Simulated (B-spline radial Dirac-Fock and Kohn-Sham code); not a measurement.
Electron momentum distribution of Fr⁵⁶⁺: Compton profiles

System: francium as Fr⁵⁶⁺ in the configuration [Ar] 3d10 4s2 4p1.

The run's input, task.json:

```json
{"items": [{
  "Z": 87,
  "q": 56,
  "cfg": [[1, 0, 2], [2, 0, 2], [2, 1, 6], [3, 0, 2], [3, 1, 6], [3, 2, 10], [4, 0, 2], [4, 1, 1]],
  "A": 223,
  "rrms": 5.6951,
  "do": ["scatter"],
  "s": [0.0, 0.09, 0.11, 0.13, 0.16, 0.19, 0.22, 0.26, 0.31, 0.37, 0.44, 0.53, 0.63, 0.75, 0.89, 1.06, 1.26, 1.5, 1.79, 2.13, 2.53, 3.01, 3.59],
  "pz": [0, 0.1, 0.2, 0.3, 0.4, 0.5, 0.6, 0.8, 1.0, 1.2, 1.4, 1.6, 1.8, 2.0, 2.5, 3.0, 4.0, 5.0, 7.0, 10.0, 15.0, 20.0, 30.0, 40.0, 60.0, 100.0],
  "hv_scatter": [2000, 5000, 17479.3, 20000, 50000, 100000, 200000, 1000000]
}]}
```

Command: `python xray_run.py task.json out`

These are calculated numbers from an atomic code on a B-spline grid; the model is the impulse approximation on relativistic Hartree-Fock (Dirac-Fock) wave functions, averaged over the configuration. pz is in atomic units of momentum; subshell profiles are per electron, for a selection of subshells; open shells are spread over both j values by their weights.

| pz | J total | J 3p3/2 | J 3d3/2 | J 4p1/2 | J 4p3/2 |
| --- | --- | --- | --- | --- | --- |
| 0 | 1.051 | 0.0392 | 0.0253 | 0.0660 | 0.0697 |
| 0.4 | 1.048 | 0.0392 | 0.0253 | 0.0660 | 0.0697 |
| 0.5 | 1.047 | 0.0392 | 0.0253 | 0.0660 | 0.0697 |
| 0.6 | 1.045 | 0.0392 | 0.0253 | 0.0660 | 0.0697 |
| 0.8 | 1.041 | 0.0392 | 0.0253 | 0.0660 | 0.0696 |
| 1 | 1.035 | 0.0392 | 0.0253 | 0.0659 | 0.0696 |
| 1.2 | 1.029 | 0.0392 | 0.0253 | 0.0658 | 0.0695 |
| 1.4 | 1.021 | 0.0392 | 0.0253 | 0.0657 | 0.0693 |
| 1.6 | 1.013 | 0.0392 | 0.0253 | 0.0656 | 0.0691 |
| 1.8 | 1.003 | 0.0392 | 0.0253 | 0.0653 | 0.0688 |
| 2 | 0.9933 | 0.0391 | 0.0253 | 0.0650 | 0.0684 |
| 2.5 | 0.9653 | 0.0390 | 0.0253 | 0.0638 | 0.0668 |
| 3 | 0.9345 | 0.0389 | 0.0253 | 0.0618 | 0.0643 |
| 4 | 0.8703 | 0.0383 | 0.0253 | 0.0553 | 0.0561 |
| 5 | 0.8094 | 0.0371 | 0.0253 | 0.0459 | 0.0448 |
| 7 | 0.7089 | 0.0330 | 0.0249 | 0.0248 | 0.0220 |
| 10 | 0.5829 | 0.0232 | 0.0234 | 0.00826 | 0.00816 |
| 15 | 0.3781 | 0.00826 | 0.0174 | 0.00624 | 0.00638 |
| 20 | 0.2364 | 0.00262 | 0.0104 | 0.00287 | 0.00215 |
| 30 | 0.1020 | 0.00177 | 0.00269 | 0.000439 | 0.000561 |
| 40 | 0.04981 | 0.00121 | 0.000646 | 0.000395 | 0.000445 |
| 60 | 0.01665 | 0.000290 | 5.06e-05 | 0.000156 | 0.000113 |
| 100 | 0.003861 | 1.90e-05 | 1.20e-06 | 1.76e-05 | 7.23e-06 |

J(0) = 1.051. The 4s1/2 subshell gives the largest part, 20 %.

Mean momentum ⟨p⟩ by subshell (a.u.): 1s1/2 100, 2s1/2 35.8, 2p1/2 46.7, 2p3/2 38.8, 3s1/2 18.4, 3p1/2 21.8, 3p3/2 19.5, 3d3/2 23.3, 3d5/2 22.6, 4s1/2 11.5, 4p1/2 12.9, 4p3/2 12.1.
